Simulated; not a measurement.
Reaction (ligand exchange at a B–C bond): `BC=C=O` + `N[SiH](F)F` → `BN[SiH](F)F` + `C=C=O`

Program: an electronic-structure code. Geometries: PBE0-D4/def2-TZVP. ΔE: electronic, gas phase. CBS: MP2 limit from def2 TZ/QZ plus the TZ coupled-cluster correction, frozen cores. This one scheme is used for every species. Functionals use def2-TZVPP. HSE06 is defined as in plane-wave codes. One conformer a species, not always the lowest.

`BC=C=O`:

Cartesian coordinates in Å:
```
B 0.857 0.245 -0.607
C -0.577 0.100 -0.175
C -0.772 -0.436 1.021
O -0.896 -0.904 2.061
H 1.103 0.721 -1.675
H 1.738 -0.115 0.117
H -1.454 0.389 -0.743
```

`N[SiH](F)F`:

Cartesian coordinates in Å:
```
N -0.851 0.151 -0.599
Si 0.527 0.005 0.357
F 0.124 0.328 1.856
F 1.145 -1.459 0.415
H -0.788 0.280 -1.595
H -1.748 -0.208 -0.317
H 1.591 0.903 -0.117
```

`BN[SiH](F)F`:

```xyz
9

B    -0.563    1.436    0.230
N    -0.015    0.206    0.628
Si    0.388   -1.072   -0.440
F     1.934   -1.402   -0.336
F    -0.353   -2.400    0.005
H    -0.808    2.269    1.052
H    -0.773    1.622   -0.933
H     0.154    0.070    1.616
H     0.037   -0.730   -1.822
```

`C=C=O`:

```xyz
5

C    -0.219   -0.487    0.090
C     0.309    0.689   -0.127
O     0.776    1.729   -0.319
H     0.378   -1.260    0.551
H    -1.244   -0.670   -0.195
```

```
      species  HSE06-D4 energy (Eh)
     `BC=C=O`            -177.90908
 `N[SiH](F)F`            -545.64440
`BN[SiH](F)F`            -571.08730
      `C=C=O`            -152.48278
```

(1) Work out ΔE.

Largest T1 diagnostic among the species: 0.017.

Answers

(1) ΔE = (-571.08730) + (-152.48278) − (-177.90908) − (-545.64440) = -0.01660 Eh = -43.6 kJ/mol. CCSD(T)/CBS gives -47.0 kJ/mol.

Leaving LDA and LC-ωPBE aside and taking each functional with its dispersion term where it has one, the values, not all of them listed here, spread over 10.8 kJ/mol, from CAM-B3LYP-D4 to B97M-V. LDA lies −3.5 kJ/mol from PBE without D4. At CCSD(T), def2-SVP lies −14.1 kJ/mol from the extrapolated value and def2-TZVPP −1.6 kJ/mol.

Wall times of runs on species here (5 to 9 atoms): HSE06-D4/def2-TZVPP single point, 0.95 s; CAM-B3LYP-D4/def2-TZVPP single point (4 runs), 0.9 to 3.7 s each; B97M-V/def2-TZVPP single point (4 runs), 2.5 to 6.5 s each; PBE0-D4/def2-TZVP vibrational analysis (4 runs), 21 s to 2.2 min each. They ran on 2 threads of various AMD EPYC, Arm Neoverse and Intel Xeon processors (where recorded). Some hosts were shared, and the program was a development build.
